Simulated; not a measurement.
Reactions of CH₆FInOSi, SMILES `[CH3][In]([F])[O][SiH3]`.

Gas-phase electronic energies from the program, PBE0-D4/def2-TZVP geometries. CBS: MP2 limit from def2 TZ/QZ plus the TZ coupled-cluster correction, frozen cores. This one scheme is used for every species. Functionals use def2-TZVPP. def2 core potentials past Kr. For Ge, In, Mg, Sn outer-core shells are correlated without core-valence functions, which leaves a few kJ/mol of doubt a bond. Scalar relativity is left out up to krypton. Each species was taken in one conformer, which may not be the lowest. Close contacts that the SMILES don't draw, and that count in the energies: O···In 2.38 Å in `[CH3][In]([F])[O][Si](O)(O)O`.

```json
{"reaction": "`[CH3][In]([F])[O][SiH3]` + `[OH][Sn][Cl]` → `[SiH3][O][Sn][Cl]` + `[CH3][In]([OH])[F]`", "CCSD(T)/CBS(def2) (eV)": "?"}
{"reaction": "`[CH3][In]([F])[O][SiH3]` + `COB(S)OC` → `COB(S)O[SiH3]` + `C[O][In]([CH3])[F]`", "CCSD(T)/CBS(def2) (eV)": "0.23"}
{"reaction": "`[CH3][In]([F])[O][SiH3]` + `CO[Si](O)(O)O` → `CO[SiH3]` + `[CH3][In]([F])[O][Si](O)(O)O`", "CCSD(T)/CBS(def2) (eV)": "-0.44"}
{"reaction": "`[CH3][In]([F])[O][SiH3]` + `[OH][In]([Cl])[O][SiH3]` → `[SiH3][O][In]([Cl])[O][SiH3]` + `[CH3][In]([OH])[F]`", "CCSD(T)/CBS(def2) (eV)": "0.07"}
{"reaction": "`[CH3][In]([F])[O][SiH3]` + `[OH][Al]([O][SiH3])[O][SiH3]` → `[SiH3][O][Al]([O][SiH3])[O][SiH3]` + `[CH3][In]([OH])[F]`", "CCSD(T)/CBS(def2) (eV)": "?"}
{"reaction": "`[CH3][In]([F])[O][SiH3]` + `[MgH][O][SiH3]` → `[F][In]([O][SiH3])[O][SiH3]` + `[CH3][MgH]`", "CCSD(T)/CBS(def2) (eV)": "?"}
{"reaction": "`[CH3][In]([F])[O][SiH3]` + `Cc1ccc(N(C)C)cc1` → `C[N](C)[In]([CH3])[O][SiH3]` + `Cc1ccc(F)cc1`", "CCSD(T)/CBS(def2) (eV)": "0.91"}
{"reaction": "`[CH3][In]([F])[O][SiH3]` + `BOC=C` → `BOC(=C)[SiH3]` + `[CH3][In]([OH])[F]`", "CCSD(T)/CBS(def2) (eV)": "1.20"}
{"reaction": "`[CH3][In]([F])[O][SiH3]` + `N=CF` → `F/C=N/[SiH3]` + `[CH3][In]([OH])[F]`", "CCSD(T)/CBS(def2) (eV)": "0.63"}
{"reaction": "`[CH3][In]([F])[O][SiH3]` + `C#[C][GeH3]` → `[CH3][In]([F])[GeH3]` + `C#CO[SiH3]`", "CCSD(T)/CBS(def2) (eV)": "1.13"}
```

Task: Fill in the missing values. (Estimate.)

Result: The calculation gave: `[CH3][In]([F])[O][SiH3]` + `[OH][Sn][Cl]` → `[SiH3][O][Sn][Cl]` + `[CH3][In]([OH])[F]`: -0.06 eV; `[CH3][In]([F])[O][SiH3]` + `[OH][Al]([O][SiH3])[O][SiH3]` → `[SiH3][O][Al]([O][SiH3])[O][SiH3]` + `[CH3][In]([OH])[F]`: -0.01 eV; `[CH3][In]([F])[O][SiH3]` + `[MgH][O][SiH3]` → `[F][In]([O][SiH3])[O][SiH3]` + `[CH3][MgH]`: +1.53 eV.

Largest T1 diagnostic: 0.017, for `[OH][Sn][Cl]`.

Wall times of runs on species here (4 to 23 atoms): PBE0-D4/def2-TZVPP single point (27 runs), 0.55 to 18 s each on 2 to 8 threads, plus one NVIDIA H100 GPU for 8 of the runs; PBE0-D4/def2-TZVP relaxation (27 runs), 2.3 s to 4.5 min each on 2 to 8 threads, plus one NVIDIA H100 GPU for 10 of the runs; CCSD(T)/def2-TZVPP single point (27 runs), 2.9 s to 7.1 min each on 2 to 8 threads, plus one NVIDIA H100 GPU for 10 of the runs; PBE0-D4/def2-TZVP vibrational analysis (20 runs), 11 s to 4.5 min each on 2 to 8 threads, plus one NVIDIA H100 GPU for 4 of the runs. They ran on various AMD EPYC and Arm Neoverse processors (where recorded). Some hosts and some GPUs were shared, and the program was a development build.
